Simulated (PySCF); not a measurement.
Fill in the blanks.

C4H8NPS.
Atom-mapped SMILES: `[CH3:1][N:2]([CH3:3])[P:4]1(=[S:5])[CH:6]=[CH:7]1` (hydrogens: H8, H9, H10 on C1; H11, H12, H13 on C3; H14 on C6; H15 on C7)

Conformer (atom-mapped SMILES and torsion angles): `[CH3:1][N:2]([CH3:3])[P:4]1(=[S:5])[CH:6]=[CH:7]1`: C1–N2–P4–S5 179°.

```json
{"property": "point group of the GFN2-xTB geometry", "level": "GFN2-xTB", "value": "?"}
{"property": "rotational constants A, B, C of the GFN2-xTB geometry", "level": "GFN2-xTB", "value": "?"}
{"property": "dipole moment", "level": "B3LYP/def2-SVPD", "value": "4.57 D"}
{"property": "HOMO energy", "level": "B3LYP/def2-SVPD", "value": "?"}
{"property": "LUMO energy", "level": "B3LYP/def2-SVPD", "value": "?"}
{"property": "lowest singlet excitation", "level": "TDDFT B3LYP/def2-SVPD", "value": "4.07 eV (305 nm, f = 0.008)"}
{"property": "strongest line among the 8 lowest singlet transitions", "level": "TDDFT B3LYP/def2-SVPD", "value": "S6 at 5.76 eV (215 nm, f = 0.016)"}
{"property": "lowest triplet excitation (Tamm–Dancoff)", "level": "TDA B3LYP/def2-SVPD", "value": "3.64 eV"}
{"property": "static isotropic polarisability", "level": "B3LYP/def2-SVPD", "value": "100.8 au"}
{"property": "electronic spatial extent ⟨r²⟩ about the centre of nuclear charge", "level": "B3LYP/def2-SVPD", "value": "1090 bohr²"}
```

Electronic properties: PySCF, gas phase, density fitting.

Problem. Give the HOMO energy.

Solution. -6.26 eV.

Problem. Give the LUMO energy.

Solution. -1.17 eV.

Problem. Give the rotational constants A, B, C of the GFN2-xTB geometry.

Solution. 2.345, 1.834, 1.118 GHz.

Problem. Give the point group of the GFN2-xTB geometry.

Solution. C1.

The largest Löwdin shares of the LUMO are 0.39 on C6, 0.38 on C7, 0.06 on H14 and 0.06 on H15. The rotational constants make it an asymmetric top with κ = (2B − A − C)/(A − C) = 0.17, nearer the oblate limit (+1). The vertical singlet–triplet gap S1 − T1 is 0.43 eV (TDDFT singlet less Tamm–Dancoff triplet; S1: HOMO→LUMO, weight 0.93; T1: HOMO→LUMO, weight 0.89). The principal polarisabilities are 80.1, 106.0 and 116.3 au; their mean is the isotropic value. In atomic units the dipole is 1.80 e·bohr (1 au = 2.5417 D). A dipole of 4.57 D is allowed in C1, and pure rotational transitions are dipole-allowed.

One conformer stands for the species.

The TDDFT B3LYP/def2-SVPD run behind this (15 atoms in its input) needed 22 s of wall time on one thread (processor not recorded).
